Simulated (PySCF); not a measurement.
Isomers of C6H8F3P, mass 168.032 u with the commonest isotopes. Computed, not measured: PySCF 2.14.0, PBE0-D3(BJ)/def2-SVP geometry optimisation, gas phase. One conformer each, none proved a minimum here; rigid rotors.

Question: Order these by dipole moment, smallest first.
A. `[CH2:1]=[P@@:2]1([C:3]([F:4])=[C:5]([F:6])[F:7])[CH2:8][C@H:9]1[CH3:10]` with C1–P2–C3–F4 98°
B. `[CH3:1][CH:2]([CH3:3])[C:4]1=[CH:5][P:6]1[C:7]([F:8])([F:9])[F:10]` with C1–C2–C4–C5 0°
C. `CC1=CCP(C(F)(F)F)C1`

Answer: A (2.19 D), C (2.62 D), B (3.10 D).

Question: Order these by rotational constant B, largest first.
A. `CC1=CCP(C(F)(F)F)C1`
B. `[CH2:1]=[P@@:2]1([C:3]([F:4])=[C:5]([F:6])[F:7])[CH2:8][C@H:9]1[CH3:10]` with C1–P2–C3–F4 98°
C. `[CH3:1][CH:2]([CH3:3])[C:4]1=[CH:5][P:6]1[C:7]([F:8])([F:9])[F:10]` with C1–C2–C4–C5 0°

Answer: A (830.3 MHz), B (742.1 MHz), C (651.7 MHz).

Question: Order these by radius of gyration √(Σ m r²/M), smallest first.
A. `[CH2:1]=[P@@:2]1([C:3]([F:4])=[C:5]([F:6])[F:7])[CH2:8][C@H:9]1[CH3:10]` with C1–P2–C3–F4 98°
B. `[CH3:1][CH:2]([CH3:3])[C:4]1=[CH:5][P:6]1[C:7]([F:8])([F:9])[F:10]` with C1–C2–C4–C5 0°
C. `CC1=CCP(C(F)(F)F)C1`

Answer: C (2.126 Å), A (2.257 Å), B (2.311 Å).

| SMILES | point group | Ia (u·Å²) | Ib (u·Å²) | Ic (u·Å²) | κ | μa (D) | μb (D) | μc (D) |
| --- | --- | --- | --- | --- | --- | --- | --- | --- |
| CC(C)C1=CP1C(F)(F)F | C1 | 242.85 | 775.53 | 776.76 | -1.00 | 3.02 | 0.69 | 0.05 |
| C=[P@@]1(C(F)=C(F)F)C[C@H]1C | C1 | 287.75 | 681.03 | 742.68 | -0.89 | 0.47 | 0.36 | 2.11 |
| CC1=CCP(C(F)(F)F)C1 | C1 | 255.31 | 608.70 | 654.55 | -0.90 | 2.61 | 0.26 | 0.04 |

Timing: 3 timed runs behind this (PBE0-D3(BJ)/def2-SVP geometry optimisation; inputs of 18 atoms) took 2.8 to 8.5 min of wall time each, on one thread of various Arm Neoverse processors. The hosts were shared, so the times are rough.
